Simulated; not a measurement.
Geometry (Å), basis aug-cc-pVDZ:
```xyz
3

N      0.00000     0.00000    -1.22417
C      0.00000     0.00000     0.00000
N      0.00000     0.00000     1.22417
```

Output of a run of the program:

```
Functional definition: HF
integrals: 0.07 GiB planned
700 factors; integrals over basis functions are off by at most 1.3e-3 eV
mean field: 0.14 GiB planned
mean field evaluation 1: about -3990.3859 eV, gradient 1.4e1 eV
mean field evaluation 2: about -3990.3891 eV, gradient 1.4e1 eV
mean field evaluation 4: about -3992.4536 eV, gradient 4.2e0 eV
mean field evaluation 8: about -3992.8531 eV, gradient 1.3e-1 eV
mean field evaluation 16: about -3992.7483 eV, gradient 2.1e0 eV
mean field evaluation 32: about -3988.4718 eV, gradient 7.0e0 eV
mean field -3992.85334198 eV, -146.7346538645 hartree, gradient 1.6e-6 eV, S^2 2.391527; 0 other end points of the search recorded, 0 dependent functions left out
3 core orbitals not correlated
reference -3992.85334198 eV, -146.7346538645 hartree; 8, 6 occupied and 58, 60 virtual orbitals, 700 factors
densities: 0.42 GiB planned
second order -9.40258019 eV of doubles, -0.00000000 eV of singles
coupled cluster: 0.31 GiB planned
cycle   1  -9.87794010 eV  change   -4.8e-1 eV  update   1.1e-1
cycle   2  -10.42639282 eV  change   -5.5e-1 eV  update   5.3e-2
cycle   3  -10.71060262 eV  change   -2.8e-1 eV  update   3.5e-2
cycle   4  -10.72988056 eV  change   -1.9e-2 eV  update   1.0e-2
cycle   5  -10.73247421 eV  change   -2.6e-3 eV  update   2.6e-3
cycle   6  -10.73493741 eV  change   -2.5e-3 eV  update   1.1e-3
cycle   7  -10.73551883 eV  change   -5.8e-4 eV  update   3.9e-4
cycle   8  -10.73571817 eV  change   -2.0e-4 eV  update   1.4e-4
cycle   9  -10.73573995 eV  change   -2.2e-5 eV  update   4.8e-5
cycle  10  -10.73573923 eV  change    7.1e-7 eV  update   1.5e-5
cycle  11  -10.73574217 eV  change   -2.9e-6 eV  update   5.2e-6
cycle  12  -10.73574217 eV  change    9.2e-9 eV  update   1.9e-6
coupled cluster: 0.31 GiB planned
perturbative correction -0.48086039 eV, -0.0176712935 hartree
the calculation of the forces begins
Total energy: -4004.06994454 eV, -147.1468564057 hartree
Atom 0 at    -0.000000    -0.000000    -1.224168 Å, force     0.000000    -0.000000    -2.155569 eV/Å
Atom 1 at     0.000000     0.000000     0.000000 Å, force    -0.000000     0.000000    -0.000000 eV/Å
Atom 2 at     0.000000     0.000000     1.224168 Å, force     0.000000     0.000000     2.155569 eV/Å
Dipole moment:    -0.000000    -0.000000     0.000000 e Å
```

**Question.** Write an input that produces this run.

**Answer.** Several could match; the one computed here: 
Input:
```yaml
crystal:
  periodic: [false, false, false]
  atoms:
    - {symbol: N, position_ang: [-0.00000000, -0.00000000, -1.22416834]}
    - {symbol: C, position_ang: [0.00000000, 0.00000000, 0.00000000]}
    - {symbol: N, position_ang: [0.00000000, 0.00000000, 1.22416834]}
basis:
  gaussian:
    orbitals: aug-cc-pVDZ
magnetization: {spin_polarized: true, initial_magnetization: 2}
correlation: {method: ccsd_t, electrons: outside_noble_gas}
output: {forces: true}
```

The determinant is spin-contaminated: <S^2> is 2.39 against 2.00 for a pure state.
